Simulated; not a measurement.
Consider the formal exchange of groups at the Se–B bond: `CB(Cl)[SeH]` + `C1CO1` → `[SeH]C1CO1` + `CBCl`.

Isolated molecules relaxed with PBE0-D4/def2-TZVP; ΔE leaves out vibrations. CCSD(T)/CBS is the MP2 limit (def2-TZVPP, def2-QZVPP) plus CCSD(T) − MP2 in def2-TZVPP, frozen cores. For Se outer-core shells are correlated without core-valence functions, which leaves a few kJ/mol of doubt a bond. Scalar relativity is left out up to krypton. One conformer a species, not always the lowest.

| species | CCSD(T)/CBS(def2) energy (Eh) |
| --- | --- |
| `CB(Cl)[SeH]` | -2925.81492 |
| `C1CO1` | -153.62649 |
| `[SeH]C1CO1` | -2554.32468 |
| `CBCl` | -525.07110 |

Work out ΔE.

ΔE = (-2554.32468) + (-525.07110) − (-2925.81492) − (-153.62649) = 0.04563 Eh = +119.8 kJ/mol.

What do rigid-rotor, harmonic-oscillator terms from PBE0-D4/def2-TZVP frequencies (298.15 K, 1 bar) make of the CCSD(T)/CBS value? (Estimate.)

Computed: ΔZPE = -7.8 kJ/mol, ΔH = +112.8 kJ/mol, ΔS = 17 J/(mol·K), ΔG = +107.7 kJ/mol.

Largest T1 diagnostic among the species: 0.011.

Leaving LDA and LC-ωPBE aside and taking each functional with its dispersion term where it has one, the values, not all of them listed here, spread over 10.6 kJ/mol, from BLYP-D4 to r2SCAN0-D4. LDA lies +4.3 kJ/mol from PBE without D4. From BLYP to BHLYP (50 % exact exchange), in def2-TZVPP and without D4, ΔE moves by +5.7 kJ/mol.

Wall-clock times of runs on species here (7 to 8 atoms): BLYP-D4/def2-TZVPP single point (4 runs), 0.8 to 1.6 s each; LC-wPBE/def2-TZVPP single point (2 runs), 1.4 to 2.2 s each; PBE0-D4/def2-TZVP relaxation (4 runs), 6.5 to 18 s each; PBE0-D4/def2-TZVP vibrational analysis (4 runs), 15 to 99 s each. They ran on 2 to 4 threads of AMD EPYC 9R45 or Arm Neoverse V1 (where recorded). Some hosts were shared, and the program was a development build.
